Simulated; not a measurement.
Here is a job for the program.
Input:
```yaml
crystal:
  periodic: [false, false, false]
  atoms:
    - {symbol: C, position_ang: [-0.00000000, -0.00000000, -0.61154905]}
    - {symbol: N, position_ang: [0.00000000, 0.00000000, 0.52418490]}
basis:
  gaussian:
    orbitals: 6-31G
hamiltonian:
  xc: {name: PBE0-DH}
magnetization: {spin_polarized: true, initial_magnetization: 1}
```

Question: What does this run give for the SCF-reference <S^2>, frozen-core MP2 correlation energy (before the functional scales it by 1/8), total energy, number of basis functions?

Answer: 
```yaml
SCF-reference <S^2>: 0.792
MP2 correlation energy (unscaled): -0.2682 Eh
total_energy: -92.537518 Ha
number_of_basis_functions: 18
```
